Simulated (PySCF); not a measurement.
## Steps of a relaxation of [Lu(HCN)2]3+

[Lu(HCN)2]3+ (singlet in the valence; each metal's 4f electrons, 14 of them, lie in its core potential, out of spins and levels; a saddle point, relaxed within its symmetry). PySCF 2.14.0, RKS TPSS, Lu lcecp-1-SVP with ECP60, N def2-SVP, C def2-SVP, H def2-SVP; non-relativistic Hamiltonian with scalar-relativistic core potentials where named; density fitting; no spin-orbit coupling. Origin of the start: template. Columns: position (Å) and force (eV/Å). Energies are counted from the last step; some of the 6 steps are shown. Forces carry noise of the integration grid, about 0.01 to 0.03 eV/Å.

Run from Python with OMP_NUM_THREADS=2. Where DIIS fails, smearing, a level shift and second-order steps follow.
It took 23 s on 2 threads of Intel(R) Xeon(R) 6975P-C (Granite Rapids), on a shared host, from the converged density of the start.

```xyz
7
step 0  E = 0.439 eV
Lu    0.0000    0.0000    0.0000     0.00    0.00    0.00
N     0.0000    0.0000    2.4450     0.00    0.00   -2.52
C     0.0000    0.0000    3.6050     0.00    0.00   -0.51
H     0.0000    0.0000    4.6750     0.00    0.00    1.37
N     0.0000    0.0000   -2.4450     0.00    0.00    2.52
C     0.0000    0.0000   -3.6050     0.00    0.00    0.51
H     0.0000    0.0000   -4.6750     0.00    0.00   -1.37
```

```xyz
7
step 2  E = 0.025 eV
Lu    0.0000    0.0000    0.0000     0.00    0.00    0.00
N     0.0000    0.0000    2.2695     0.00    0.00   -0.50
C     0.0000    0.0000    3.4381     0.00    0.00    0.96
H     0.0000    0.0000    4.5723     0.00    0.00   -0.74
N     0.0000    0.0000   -2.2695     0.00    0.00    0.50
C     0.0000    0.0000   -3.4381     0.00    0.00   -0.96
H     0.0000    0.0000   -4.5723     0.00    0.00    0.74
```

```xyz
7
step 3  E = 0.004 eV
Lu    0.0000    0.0000    0.0000     0.00    0.00    0.00
N     0.0000    0.0000    2.2423     0.00    0.00    0.45
C     0.0000    0.0000    3.4165     0.00    0.00   -0.15
H     0.0000    0.0000    4.5345     0.00    0.00   -0.24
N     0.0000    0.0000   -2.2423     0.00    0.00   -0.45
C     0.0000    0.0000   -3.4165     0.00    0.00    0.15
H     0.0000    0.0000   -4.5345     0.00    0.00    0.24
```

Task: Where does the relaxation end?

Result: It converges at step 5 in D∞h:
```xyz
7
step 5  E = 0
Lu    0.0000    0.0000    0.0000
N     0.0000    0.0000    2.2472
C     0.0000    0.0000    3.4177
H     0.0000    0.0000    4.5279
N     0.0000    0.0000   -2.2472
C     0.0000    0.0000   -3.4177
H     0.0000    0.0000   -4.5279
```

Task: How did the contacts change?

Result: 
| contact | start (Å) | end (Å) |
| --- | --- | --- |
| Lu1–N2 (HCN) | 2.445 | 2.247 |
| Lu1–N5 (HCN) | 2.445 | 2.247 |


An lcecp potential fixes the number of 4f electrons, so in runs with it no electron can move into or out of that shell.
